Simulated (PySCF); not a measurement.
**Removal energies of Ac³⁺ from EOM-IP-GCCSD**

Reference: closed-shell Ac³⁺, [Rn]; one electron is removed. Calculated with PySCF 2.14, two-component X2C-1e with screened spin-orbit coupling, dyall-v2z with one added diffuse shell each of s, p, d, f type (27s24p18d11f, 266 functions); frozen [Xe] 4f14; the 212 highest virtual spinors dropped; of the others 104 kept and the rest restored at second order. No Breit or QED terms. Binding energies in eV.

```json
{"level": "5d3/2", "Koopmans": "118.14", "second order": "116.09", "EOM-CCSD": "116.43"}
{"level": "6p1/2", "Koopmans": "52.092", "second order": "51.801", "EOM-CCSD": "51.839"}
{"level": "6p3/2", "Koopmans": "44.353", "second order": "44.547", "EOM-CCSD": "44.530"}
```

For comparison, the ionisation energy of Ac³⁺ is 44.8 ± 1.4 eV (semi-empirical (NIST evaluation); NIST Atomic Spectra Database, ionization energies).

Only part of the computed levels is shown.

Timing: the PySCF run behind this took 21 s on 8 threads of AMD EPYC 7R43. The host was shared, so the time is rough. Work shared with other runs, such as the integrals, isn't counted.
